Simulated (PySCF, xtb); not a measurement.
C3H5ClOSi, SMILES Cl[Si@@H]1C=COC1. The values are those of a single conformer.

Harmonic wavenumbers (cm⁻¹) from GFN2-xTB in xtb 6.7.1 at its own minimum, in rising order: 92, 136, 198, 388, 433, 529, 563, 654, 657, 731, 758, 767, 851, 885, 960, 1055, 1170, 1181, 1247, 1299, 1463, 1591, 2268, 2947, 2971, 3067, 3146.

Problem. What does B3LYP-D3(BJ)/def2-SVP in PySCF give at its own minimum? (An estimate is asked for; the answer gives what the named calculation found.)

Solution. 97, 163, 225, 417, 475, 555, 634, 677, 741, 753, 762, 866, 871, 926, 981, 1043, 1197, 1210, 1293, 1346, 1440, 1612, 2252, 3054, 3119, 3179, 3237. Paired by order, the mean absolute difference is 45 cm⁻¹ and the zero-point energies are 45.8 and 47.4 kcal/mol.
